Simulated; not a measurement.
A geometry optimisation was started from the structure below. Hf3O, start arrangement: centred triangle, atoms in the order Hf-O-Hf-Hf.

```xyz
4

Hf     0.0000     0.0000     0.0000
O      3.2458     0.0000     0.0000
Hf    -1.6229     2.8110     0.0000
Hf    -1.6229    -2.8110     0.0000
```
Charge 0, spin multiplicity 1.

### Question
What does the optimisation end at, by PBE0-D3(BJ)/def2-TZVP with def2 ECPs, restricted as run?

### Answer
After 44 energy evaluations the energy has fallen by 293.2 kcal/mol and the atoms rearrange to a network that is three-dimensional, 6 bonds (3 Hf with 3 neighbours, 1 O with 3 neighbours). Against the start: Newly counted as bonds: Hf1–O2 (3.25 → 1.91 Å), O2–Hf3 (5.62 → 2.48 Å), O2–Hf4 (5.62 → 2.03 Å), Hf3–Hf4 (5.62 → 2.63 Å). The end point (C1): minimum.

Final geometry:
```xyz
4

Hf     0.9986     0.1176     1.2625
O      0.8709    -0.2230    -0.6119
Hf    -1.0041     1.3607    -0.2300
Hf    -0.8654    -1.2552    -0.4206
```

Another start of this set ends 20.5 kcal/mol lower at this level (three-dimensional, 5 bonds (1 Hf with 2 neighbours, 2 Hf with 3 neighbours, 1 O with 2 neighbours); Cs). The run left the plane of its flat start without a push: numerical noise or an electronic solution of lower symmetry broke it. Spin–orbit coupling is left out, which matters for heavy atoms. The multiplicity was held at 1; other spin states were not compared, and one may lie lower. Bonds are judged by distance (1.2 times the sum of covalent radii, 1.32 for bridging hydrogen, 1.5 where pieces are held stiffly; atoms across a flat four-ring of two O, N, S or halogen bridges, and doubly bridged s-block atoms, are not joined).
